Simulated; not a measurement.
The numbers below are computed, except where a source is named.
Species: Ba III. Configuration: [Xe].

Code: a radial shooting solver on a logarithmic mesh with Libxc functionals. Model: scalar-relativistic Kohn-Sham, exchange-only LDA, spin-polarised, spherical densities, finite nucleus; Fermi nuclear charge, rms radius 4.8378 fm.

Energy parts (eV):
| part | energy |
|---|---|
| total | -221040.25 |
| kinetic | 233380.14 |
| electron-nucleus | -534584.00 |
| Hartree | 85211.23 |
| exchange | -5047.61 |

Orbitals (lengths in bohr, moments of r in powers of bohr; <r^-3> diverges for s and p1/2; r(max) is where P^2 peaks):
\begin{tabular}{lrrrrrr}
orbital & occ. & eigenvalue (eV) & r(max) & <r^-3> & <r> & <r^2> \\ \hline
1s & 2 & -37226.61 & 0.01644 & - & 0.02560 & 0.0008899 \\
2s & 2 & -5893.854 & 0.09297 & - & 0.1098 & 0.01423 \\
2p & 6 & -5289.275 & 0.07464 & 7018 & 0.09623 & 0.01130 \\
3s & 2 & -1251.951 & 0.2667 & - & 0.2924 & 0.09770 \\
3p & 6 & -1058.065 & 0.2608 & 1379 & 0.2903 & 0.09769 \\
3d & 10 & -775.5411 & 0.2150 & 189.7 & 0.2668 & 0.08402 \\
4s & 2 & -253.9545 & 0.6250 & - & 0.6744 & 0.5135 \\
4p & 6 & -191.3518 & 0.6537 & 290.3 & 0.7162 & 0.5837 \\
4d & 10 & -100.4173 & 0.6955 & 32.01 & 0.8015 & 0.7466 \\
5s & 2 & -44.6876 & 1.467 & - & 1.632 & 2.995 \\
5p & 6 & -29.6181 & 1.667 & 40.20 & 1.903 & 4.099 \\
5d & 0 & -11.8850 & 2.358 & 2.250 & 2.860 & 9.447 \\
6s & 0 & -11.6113 & 3.610 & - & 3.966 & 17.57 \\
4f & 0 & -9.0690 & 0.8312 & 2.434 & 1.536 & 3.336 \\
6p & 0 & -8.3463 & 4.382 & 6.354 & 4.840 & 26.26 \\
\end{tabular}

The highest occupied level is 5p at -29.618 eV. The electron density at the nucleus is 3.329e+05 e/bohr^3 (large components only). The density falls to 0.001 e/bohr^3 at r = 3.76 bohr. Summed over all electrons, <r^2> = 44.30 bohr^2, which gives a Langevin (diamagnetic) susceptibility term of -35.1 x 10^-6 cm^3/mol.

Cost: the run behind this took 12 s of wall time on one thread (processor not recorded).
